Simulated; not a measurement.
Problem. The mean radii <r> (bohr) of the occupied orbitals of an atom or ion are listed with their occupations. All-electron calculation, Dirac Kohn-Sham, PBE, spin-unpolarised, spherical densities, finite nucleus; Fermi nuclear charge, rms radius of each element as measured or else 0.836 A^(1/3) + 0.57 fm. Program: a radial shooting solver on a logarithmic mesh with Libxc functionals.

orbital  occ.      <r>
1s1/2       2  0.01554
2s1/2       2  0.06468
2p1/2       2  0.05291
2p3/2       4  0.06208
3s1/2       2   0.1681
3p1/2       2   0.1587
3p3/2       4   0.1754
3d3/2       4   0.1521
3d5/2       6   0.1571
4s1/2       2   0.3700
4p1/2       2   0.3704
4p3/2       4   0.4052
4d3/2       4   0.4079
4d5/2       6   0.4189
4f5/2       6   0.4261
5s1/2       2   0.8104
4f7/2       8   0.4321
5p1/2       2   0.8595
5p3/2       4   0.9469
5d3/2       4    1.151
5d5/2       6    1.190
6s1/2       2    2.019
6p1/2       1    2.409
6p3/2       2    2.718

Name the element and its charge. Open shells, if any, are shared by 2j + 1.

Solution. Z = 84, polonium, charge +1: Po+ in [Hg] 6p3. The 1s radius gives Z: for a bare nucleus <r> = (2 gamma + 1)/(2Z) with gamma = sqrt(1 - (Z/c)^2), 0.01536 bohr for Z = 84, and screening makes it slightly larger (0.01554 here). The occupations add up to 83, and the charge is Z minus that.

Timing: the run behind this took 0.14 s of wall time on one thread (processor not recorded).
